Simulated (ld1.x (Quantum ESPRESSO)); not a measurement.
## No (Z = 102) PAW: all-electron and pseudo phase curves

ld1.x (Quantum ESPRESSO) 7.5 input, shortened:

```
&input
   title='No', zed=102., rel=1, dft='PZ', iswitch=3,
   config='[Rn] 5f14 6d0 7s0 7p0'
 /
 &inputp
   pseudotype=3, lpaw=.true., tm=.true., lloc=-2, rcloc=2.70,
   nlcc=.true., rcore=1.26,
   which_augfun='PSQ', rmatch_augfun_nc=.true.
 /
8
7S  1  0   0.00   0.00  2.80  3.00  0.0
7S  1  0   0.00  -0.20  2.80  3.00  0.0
7P  2  1   0.00   0.00  3.70  4.00  0.0
7P  2  1   0.00   1.25  3.70  4.00  0.0
6D  3  2   0.00   0.00  1.85  2.15  0.0
6D  3  2   0.00  -0.55  1.85  2.15  0.0
5F  4  3  14.00   0.00  1.25  1.70  0.0
5F  4  3   0.00   0.65  1.25  1.70  0.0
 &test
   configts(1)='5f14 6d0 7s0 7p0'
 /
```

The phase is arctan(r·u′/u) with u = r·R(r), unwrapped; energies in Ry, scanned from -4 to 5 Ry. A pole is an energy at which the radial function vanishes at the test radius. The pseudo phase is shifted by a multiple of π to meet the all-electron one at the reference energy, and phase errors are pseudo minus all-electron; the curves can meet again beyond the range given. Levels narrower than the energy grid can be missing from the lists of poles.

Task: For each channel, where are the poles, and over which energies does the pseudopotential scatter like the atom?

Result:

```csv
channel,radius (bohr),reference energy (Ry),"poles, all-electron","poles, pseudo",unbroken range about the reference energy with phases within 0.05 rad,phase error 1 Ry above the reference energy (rad)
s,4.34,-1.20,"-0.94, 2.03","-0.94, 1.94, 2.67",below 2.3,+0.000
p,4.34,-0.73,"-3.02, -0.04, 3.28","-0.05, 2.63, 3.86",-3.0 to 2.5,-0.001
d,4.34,-0.97,"-0.85, 1.39","-0.85, 1.39",the whole range,-0.001
f,4.34,-1.56,"0.75, 3.54","0.75, 3.59",below 2.0,+0.000
```

Phases in the d channel:

```
E (Ry)  all-electron  pseudo
 -4.00         1.443   1.443
 -3.52         1.433   1.433
 -3.04         1.418   1.418
 -2.56         1.399   1.399
 -2.08         1.367   1.367
 -1.60         1.303   1.303
 -1.12         0.819   0.819
 -0.64        -1.745  -1.745
 -0.16        -2.088  -2.089
  0.32        -3.987  -3.988
  0.80        -4.562  -4.562
  1.28        -4.692  -4.692
  1.76        -4.770  -4.771
  2.24        -4.860  -4.861
  2.72        -5.097  -5.102
  3.20        -7.065  -7.090
  3.68        -7.660  -7.663
  4.16        -7.769  -7.771
  4.64        -7.821  -7.822
```

Cost: the run behind this needed 3.5 s (wall time) on one thread (processor not recorded).
